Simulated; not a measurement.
Reaction (isomerisation): `CC(C)I` → `CCCI`

Calculated with an electronic-structure code (gas phase, PBE0-D4/def2-TZVP geometries, no zero-point term in ΔE). CBS: MP2 limit from def2 TZ/QZ plus the TZ coupled-cluster correction, frozen cores. Functionals use def2-TZVPP. Elements past krypton have def2 core potentials. For I outer-core shells are correlated without core-valence functions, which leaves a few kJ/mol of doubt a bond. Each species was taken in one conformer, which may not be the lowest.

`CC(C)I`:

```xyz
11

C     0.816   -1.001   -0.131
C    -0.126   -0.022    0.528
C    -0.497    1.145   -0.354
I    -1.929   -1.061    1.150
H     1.071   -1.829    0.530
H     0.381   -1.411   -1.045
H     1.741   -0.480   -0.402
H     0.279    0.324    1.479
H    -0.976    0.806   -1.275
H    -1.172    1.837    0.149
H     0.413    1.691   -0.627
```

`CCCI`:

```xyz
11

C     1.288   -0.228   -0.032
C    -0.038    0.043    0.652
C    -1.168    0.389   -0.290
I    -1.724   -1.241   -1.580
H     2.072   -0.423    0.702
H     1.221   -1.096   -0.691
H     1.601    0.628   -0.637
H    -0.328   -0.810    1.272
H     0.069    0.897    1.333
H    -0.909    1.202   -0.967
H    -2.085    0.638    0.238
```

```
         level  ΔE (eV)
          PBE0     0.05
MP2/def2-TZVPP     0.09
 MP2/CBS(def2)     0.10
CCSD/CBS(def2)     0.07
```

(1) What does CCSD(T)/CBS give? (An estimate is asked.)

Largest T1 diagnostic among the species: 0.009.

## Answers

(1) The calculation gave: +0.08 eV. The listed levels differ from it by -0.03, 0.01, 0.02, -0.01 eV.

In def2-TZVPP, CCSD(T) changes the Hartree–Fock value by +0.03 eV (the triples alone add +0.01 eV) and MP2 changes it by +0.05 eV.

CCSD(T)/CBS has its own doubt, a few kJ/mol and more with outer-core shells, so smaller differences from it don't rank the levels.

Wall-clock times of runs on species here (11 atoms): PBE0-D4/def2-TZVPP single point (2 runs), 2.2 to 2.6 s each; PBE0-D4/def2-TZVP relaxation (2 runs), 18 to 19 s each; PBE0-D4/def2-TZVP vibrational analysis, 2 min; CCSD(T)/def2-TZVPP single point (2 runs), 2.6 to 3 min each. They ran on 4 threads of Arm Neoverse V2. The hosts were shared with other jobs. The program was a development build.
